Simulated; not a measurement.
Values are calculated unless marked as measured or tabulated.
Q: No, configuration [Rn] 5f14 7s2. Code: a radial shooting solver on a logarithmic mesh with Libxc functionals. Model: Dirac Kohn-Sham, PBE, spin-unpolarised, spherical densities, point nucleus. Some entries of the table are withheld. Estimate them.

orbital,occ.,eigenvalue (eV),<1/r> (bohr^-1),<r^2> (bohr^2)
1s1/2,2,-149999.1,151.4,0.0001916
2s1/2,2,-29176.00,39.23,0.002774
2p1/2,2,-28199.87,38.99,0.001864
2p3/2,4,-21699.99,25.71,0.003020
3s1/2,2,-7592.460,14.02,0.01808
3p1/2,2,-7153.542,13.87,0.01608
3p3/2,4,-5615.448,10.34,0.02210
3d3/2,4,-4959.455,10.24,0.01636
3d5/2,6,-4669.498,9.621,0.01792
4s1/2,2,(1),5.998,0.08222
4p1/2,2,-1839.225,5.870,0.08105
4p3/2,4,-1417.966,4.662,0.1064
4d3/2,4,-1108.438,4.491,0.1031
4d5/2,6,-1034.765,4.271,0.1107
4f5/2,6,-626.8827,4.038,0.09902
4f7/2,8,-606.1759,3.956,0.1025
5s1/2,2,-471.0325,2.728,0.3329
5p1/2,2,-386.8501,2.609,0.3539
5p3/2,4,-275.9739,2.143,0.4657
5d3/2,4,-155.4631,1.923,0.5581
5d5/2,6,-139.2478,1.833,0.6039
6s1/2,2,-63.5842,1.124,1.631
6p1/2,2,-38.6002,0.9917,2.054
6p3/2,4,-22.1006,0.7802,3.114
5f5/2,6,-6.9148,1.301,1.348
5f7/2,8,-4.5860,1.252,1.503
7s1/2,2,-4.1498,0.3334,16.16
7p1/2,0,-1.2704,0.2327,(2)
6d3/2,0,-0.4935,0.3456,22.89

A: 
(1) 4s1/2 eigenvalue (eV): -2041.875
(2) 7p1/2 <r^2> (bohr^2): 33.66

Run time: the run behind this took 0.34 s of wall time on one thread (processor not recorded).
